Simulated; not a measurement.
A set of 12 reactions (group exchange), with CCSD(T)/CBS values in kJ/mol:

| reaction | ΔE |
| --- | --- |
| `[SiH3][SnH2][SH]` + `BCC(C)C` → `[BH2][SnH2][SiH3]` + `CC(C)CS` | 116.5 |
| `CN(C)[SiH](C)C` + `CO[SiH3]` → `C[SiH](C)O[SiH3]` + `CN(C)C` | -109.4 |
| `C=CCCl` + `[CH3][GeH3]` → `[CH3][GeH2][CH2]Cl` + `C=C` | -11.1 |
| `[SiH3]C[SiH2][TeH]` + `CCOCN` → `CC[SiH2][TeH]` + `NCOC[SiH3]` | 47.8 |
| `CSC[SeH]` + `[Cl][GeH3]` → `[Cl][GeH2][SeH]` + `CSC` | -97.2 |
| `[CH3][GeH2][C]#CF` + `[SiH3]Cl` → `[CH3][GeH2][SiH2]Cl` + `C#CF` | 11.5 |
| `[OH][GeH]([F])[GeH3]` + CH₄ → `[CH3][GeH]([F])[GeH3]` + H₂O | 46.7 |
| `CB[CH2][SbH2]` + `NC[SiH3]` → `N[CH]([SiH3])[SbH2]` + `CBC` | 33.4 |
| `CB[SiH2][SiH2][AlH2]` + `CB[SiH3]` → `CBB(C)[SiH3]` + `[AlH2][SiH2][SiH3]` | -8.2 |
| `O[SiH](F)[SiH](Cl)Cl` + `F[SiH3]` → `F[SiH2][SiH](Cl)Cl` + `O[SiH2]F` | -1.8 |
| `N[SiH2][CH2][GeH3]` + `BC` → `B[CH2][GeH3]` + `C[SiH2]N` | -12.8 |
| `FC#[C][GeH3]` + `BC[SiH3]` → `B[CH]([SiH3])[GeH3]` + `C#CF` | 16.2 |

Program: an electronic-structure code. Geometries: PBE0-D4/def2-TZVP. ΔE: electronic, gas phase. CBS: MP2 limit from def2 TZ/QZ plus the TZ coupled-cluster correction, frozen cores. This one scheme is used for every species. Functionals use def2-TZVPP. B3LYP here is the variant with VWN-RPA as its local correlation; programs differ in this. Elements past krypton have def2 core potentials. For Ge, Sb, Se, Sn, Te outer-core shells are correlated without core-valence functions, which leaves a few kJ/mol of doubt a bond. Scalar relativity is left out up to krypton. One conformer a species, not always the lowest.

(1) Give the mean, mean absolute and largest difference (level minus CCSD(T)/CBS, kJ/mol) for: PBE-D4, r2SCAN-D4, B3LYP-D4, ωB97M-V, PBE, r2SCAN, PBE0, MP2/def2-TZVPP, CCSD/def2-TZVPP, HF/def2-QZVPP, SCS-MP2/def2-QZVPP, HF/CBS(def2), MP2/CBS(def2), CCSD/CBS(def2). (Estimate.)

The largest T1 diagnostic in the set is 0.014, for `CB[SiH2][SiH2][AlH2]` (customary mark 0.02).

CCSD(T)/CBS is a level of theory with its own doubt, and the functionals carry their triple-zeta basis error, so these figures describe this set and don't rank the functionals.

## Answers

(1) Computed: 
| level | mean | mean absolute | largest |
| --- | --- | --- | --- |
| PBE-D4 | 0.1 | 4.8 | -12.9 |
| r2SCAN-D4 | 1.3 | 3.9 | 9.2 |
| B3LYP-D4 | 1.1 | 4.5 | 9.3 |
| ωB97M-V | 1.5 | 2.5 | 6.3 |
| PBE | 0.1 | 5.4 | 10.0 |
| r2SCAN | 1.3 | 4.1 | 9.8 |
| PBE0 | 0.4 | 4.1 | 9.7 |
| MP2/def2-TZVPP | 1.6 | 2.3 | 11.5 |
| CCSD/def2-TZVPP | 1.0 | 2.5 | 7.6 |
| HF/def2-QZVPP | 3.7 | 10.4 | 23.3 |
| SCS-MP2/def2-QZVPP | 1.9 | 2.8 | 11.5 |
| HF/CBS(def2) | 3.7 | 10.4 | 23.3 |
| MP2/CBS(def2) | 0.5 | 1.4 | 4.6 |
| CCSD/CBS(def2) | -0.2 | 1.1 | -2.6 |

Wall-clock times of runs on species here (3 to 19 atoms): PBE-D4/def2-TZVPP single point (47 runs), 0.25 to 24 s each on 2 to 4 threads, plus one NVIDIA H100 GPU for 3 of the runs; r2SCAN-D4/def2-TZVPP single point (47 runs), 0.45 to 19 s each on 2 to 4 threads, plus one NVIDIA H100 GPU for 3 of the runs; PBE0-D4/def2-TZVP relaxation (47 runs), 0.8 s to 2.2 min each on 2 to 4 threads, plus one NVIDIA H100 GPU for 4 of the runs; PBE0-D4/def2-TZVP vibrational analysis (30 runs), 0.8 s to 5.4 min each on 2 to 4 threads. They ran on various AMD EPYC, Arm Neoverse and Intel Xeon processors (where recorded). Some hosts and some GPUs were shared with other jobs. The program was a development build.
